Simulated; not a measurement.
iron atom (Fe), quintet.

The input:
Input:
```yaml
crystal:
  periodic: [false, false, false]
  atoms:
    - {symbol: Fe, position_ang: [0.00000000, 0.00000000, 0.00000000]}
basis:
  gaussian:
    orbitals: def2-QZVPP.json
hamiltonian:
  xc: b3lyp
magnetization: {spin_polarized: true, initial_magnetization: 4}
```
The basis file holds def2-QZVPP in the JSON format of the Basis Set Exchange.

Task: Predict the total energy from the program with B3LYP/def2-QZVPP.

Result: -1263.7261 Eh

Task: What <S^2> does B3LYP/def2-QZVPP give?

Result: 6.009

Task: Predict the number of basis functions from B3LYP/def2-QZVPP.

Result: 100

Task: Roughly what does it cost on one core?

Result: very roughly 14 core-seconds.
